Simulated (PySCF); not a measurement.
H₄N, charge +1. Atoms are numbered in the order given.

```xyz
5

N      0.0000     0.0000     0.0000
H      0.5912    -0.5912     0.5912
H     -0.5912    -0.5912    -0.5912
H     -0.5912     0.5912     0.5912
H      0.5912     0.5912    -0.5912
```
Charge +1, spin multiplicity 1.

Geometry optimised at r2SCAN-D4/def2-TZVPD. The isomer is the one that the SMILES or the coordinates give; other isomers of the formula were not compared.

Calculation: ωB97X/def2-TZVPD (PySCF).

Mulliken values depend strongly on the basis, most of all with diffuse functions as here. ESP charges are fitted to the potential on shells at 1.4 to 2.0 van der Waals radii. Atomic charges (e):

| atom | IAO | ESP fit | Mulliken | meta-Löwdin |
|---|---|---|---|---|
| N1 | -0.48 | [?] | -0.62 | -0.32 |
| H2 | 0.37 | [?] | 0.41 | 0.33 |
| H3 | 0.37 | [?] | 0.41 | 0.33 |
| H4 | 0.37 | [?] | 0.41 | 0.33 |
| H5 | 0.37 | [?] | 0.41 | 0.33 |

Complete the blanks. (Estimate from the structure and the level; the computed values follow.)


- N1, ESP fit: -0.85
- H2, ESP fit: 0.46
- H3, ESP fit: 0.46
- H4, ESP fit: 0.46
- H5, ESP fit: 0.46
